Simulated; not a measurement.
Am III, 93 electrons, occupied as [Rn] 5f7 (the NIST ground configuration).

All-electron calculation, scalar-relativistic Kohn-Sham, PBE, spin-unpolarised, spherical densities, point nucleus. Program: a radial shooting solver on a logarithmic mesh with Libxc functionals.

Energy parts (Ry):
total: -60779.5054
kinetic: 72642.1761
electron-nucleus: -154845.0109
Hartree: 22423.7266
exchange-correlation: -1000.3973

Orbitals (lengths in bohr, moments of r in powers of bohr; r(max) is where P^2 peaks; r(90%) holds 90 % of the orbital's charge):
| orbital | occ. | eigenvalue (Ry) | r(max) | <1/r> | <r> | r(90%) |
|---|---|---|---|---|---|---|
| 1s | 2 | -9236.942 | 0.007640 | 130.7 | 0.01299 | 0.0241 |
| 2s | 2 | -1749.237 | 0.04588 | 30.79 | 0.05451 | 0.0853 |
| 2p | 6 | -1434.811 | 0.03962 | 25.17 | 0.05132 | 0.0840 |
| 3s | 2 | -446.8727 | 0.1302 | 11.31 | 0.1408 | 0.207 |
| 3p | 6 | -360.3405 | 0.1339 | 9.738 | 0.1459 | 0.218 |
| 3d | 10 | -289.3792 | 0.1096 | 9.000 | 0.1329 | 0.206 |
| 4s | 2 | -116.6735 | 0.2894 | 4.942 | 0.3038 | 0.434 |
| 4p | 6 | -88.47020 | 0.3111 | 4.304 | 0.3288 | 0.474 |
| 4d | 10 | -61.49985 | 0.3138 | 3.888 | 0.3405 | 0.503 |
| 4f | 14 | -33.37880 | 0.2709 | 3.548 | 0.3338 | 0.515 |
| 5s | 2 | -26.94766 | 0.5962 | 2.252 | 0.6258 | 0.882 |
| 5p | 6 | -18.09867 | 0.6646 | 1.931 | 0.7067 | 1.00 |
| 5d | 10 | -9.16302 | 0.7468 | 1.610 | 0.8245 | 1.20 |
| 6s | 2 | -4.74015 | 1.265 | 0.9532 | 1.385 | 1.97 |
| 6p | 6 | -2.68090 | 1.528 | 0.7444 | 1.731 | 2.50 |
| 5f | 7 | -1.17995 | 0.9566 | 1.021 | 1.323 | 2.16 |

The highest occupied level is 5f at -16.054 eV. The density falls to 0.001 e/bohr^3 at r = 3.70 bohr.

The calculation behind this took 0.25 s on one thread (processor not recorded).
